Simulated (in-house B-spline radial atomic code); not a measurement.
Response and correlation along the 36-electron series, closed shell [Ar] 3d10 4s2 4p6; the second-order energy is extrapolated in partial waves. Computed with a B-spline radial code for spherical atoms: relativistic RPA and second-order many-body perturbation theory on Dirac-Hartree-Fock.

| ion | Z | dipole polarisability (bohr³) | quadrupole polarisability (bohr⁵) | ratio of RPA to uncoupled dipole | second order correlation energy (Eh) | C6 of two such ions (Eh bohr⁶) |
| --- | --- | --- | --- | --- | --- | --- |
| Am59+ | 95 | 0.013525 | 0.00075569 | 0.91996 | -2.4107 | 0.0023947 |
| Cm60+ | 96 | 0.012821 | 0.00069158 | 0.92134 | -2.4168 | 0.0022051 |
| Bk61+ | 97 | 0.012159 | 0.00063346 | 0.92272 | -2.4233 | 0.0020321 |
| Cf62+ | 98 | 0.011537 | 0.00058072 | 0.9241 | -2.43 | 0.0018742 |
| Es63+ | 99 | ? | ? | ? | ? | ? |
| Fm64+ | 100 | 0.010402 | 0.00048922 | 0.92685 | -2.4434 | 0.0015981 |
| Md65+ | 101 | 0.0098832 | 0.00044954 | 0.92822 | -2.4503 | 0.0014773 |
| No66+ | 102 | 0.0093945 | 0.00041339 | 0.92959 | -2.4574 | 0.0013666 |
| Lr67+ | 103 | 0.0089338 | 0.00038043 | 0.93095 | -2.4646 | 0.0012652 |
| Rf68+ | 104 | ? | ? | ? | ? | ? |
| Db69+ | 105 | 0.0080889 | 0.00032285 | 0.93367 | -2.4798 | 0.0010865 |
| Sg70+ | 106 | 0.0077015 | 0.00029773 | 0.93502 | -2.4877 | 0.0010079 |
| Bh71+ | 107 | ? | ? | ? | ? | ? |
| Hs72+ | 108 | 0.0069896 | 0.00025369 | 0.9377 | -2.5045 | 0.000869 |
| Mt73+ | 109 | 0.0066625 | 0.00023442 | 0.93904 | -2.5132 | 0.00080765 |
| Ds74+ | 110 | 0.006353 | 0.00021675 | 0.94036 | -2.5223 | 0.0007511 |

Fill in the row of Es63+.

dipole polarisability (bohr³): 0.010952; quadrupole polarisability (bohr⁵): 0.0005328; ratio of RPA to uncoupled dipole: 0.92547; second order correlation energy (Eh): -2.4367; C6 of two such ions (Eh bohr⁶): 0.00173.

Fill in the row of Rf68+.

dipole polarisability (bohr³): 0.0084991; quadrupole polarisability (bohr⁵): 0.00035034; ratio of RPA to uncoupled dipole: 0.93231; second order correlation energy (Eh): -2.4721; C6 of two such ions (Eh bohr⁶): 0.0011721.

Fill in the row of Bh71+.

dipole polarisability (bohr³): 0.0073356; quadrupole polarisability (bohr⁵): 0.00027474; ratio of RPA to uncoupled dipole: 0.93637; second order correlation energy (Eh): -2.4959; C6 of two such ions (Eh bohr⁶): 0.00093558.

How fast does the dipole polarisability fall along the series?

From 0.01353 to 0.006353 bohr³; a fit of its logarithm against log Z from Z = 95 to 110 has slope -5.15.

Run times: 13 timed runs behind this needed 3.5 to 25 s of wall time each (median 6.3 s), on one thread (processor not recorded).
